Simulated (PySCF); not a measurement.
OSi, charge -1, doublet, at a GFN2-xTB geometry (a state made from the parent by changing its charge; the spin is typed, not shown lowest) (in this run its highest filled SCF level lies above zero, so its values depend strongly on the basis, on diffuse functions most of all); PySCF with M062X/6-311G**.

A correct input:

The PySCF input:
```python
from pyscf import gto, scf, dft

mol = gto.Mole()
mol.atom = '''
    Si   -0.00000000   -0.00000000   -0.57598092
    O     0.00000000    0.00000000    1.00796661
'''
mol.basis = '6-311g**'
mol.charge = -1
mol.spin = 1
mol.verbose = 4
mol.build()

mf = dft.UKS(mol)
mf.xc = 'm062x'
mf.kernel()
mf.analyze()
```

It converges to -364.67775 Eh.

Edit:
```diff
 mol.spin = 1
+mol.max_memory = 4
 mol.build()
```

Problem. Predict the outcome of the edited job.

Solution. max_memory was typed in GB, but PySCF reads MB. The program accepts it and gives the same energy as the correct input, -364.67775 Eh, so here the slip does no harm.

Edit:
```diff
 mol.charge = -1
-mol.spin = 1
 mol.build()
```

Problem. What happens when this is run?

Solution. spin was left out for an open shell. The program stops before any SCF cycle: `RuntimeError: Electron number 23 and spin 0 are not consistent`.

Edit:
```diff
 mf = dft.UKS(mol)
-mf.xc = 'm062x'
+mf.XC = 'm062x'
 mf.kernel()
```

Problem. What does the program do after this edit?

Solution. The functional was set on a name that is no attribute, so the default LDA ran. The run doesn't converge: `SCF not converged.`.

Edit:
```diff
 mol.atom = '''
-    Si   -0.00000000   -0.00000000   -0.57598092
+Si   -0.00000000   -0.00000000
```

Problem. What happens when this is run?

Solution. The z coordinate of atom 1 was lost. The program stops before any SCF cycle: `ValueError: Zmatrix format error at L1 O     0.00000000    0.00000000    1.00796661`.
